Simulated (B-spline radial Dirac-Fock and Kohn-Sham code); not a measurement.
# Form factor and incoherent scattering function of Pb⁶⁴⁺

System: lead as Pb⁶⁴⁺ in the configuration [Ne] 3s2 3p6.

Method: relativistic Hartree-Fock (Dirac-Fock) wave functions, averaged over the configuration. Computed with a radial B-spline solver. f₀ is the Fourier transform of the spherical electron density, S the Waller-Hartree incoherent function, and s = sin θ/λ.

```
s (Å⁻¹)      f₀       S
      0  18.000   0.000
   0.04  17.997   0.004
   0.05  17.995   0.006
   0.07  17.990   0.011
   0.08  17.987   0.015
    0.1  17.979   0.023
   0.12  17.970   0.033
   0.15  17.953   0.052
   0.19  17.925   0.083
   0.23  17.891   0.122
   0.29  17.827   0.193
   0.36  17.734   0.295
   0.44  17.605   0.436
   0.55  17.388   0.671
   0.68  17.079   1.002
   0.84  16.624   1.477
   1.04  15.960   2.151
   1.29  15.015   3.067
   1.59  13.783   4.200
   1.97  12.194   5.581
   2.44  10.375   7.102
   3.02   8.561   8.657
   3.73   7.043  10.137
```

f₀ starts at the number of electrons, 18, and has fallen to half at s ≈ 2.88 Å⁻¹. The sum of ⟨r²⟩ over the electrons is 0.2819 bohr².
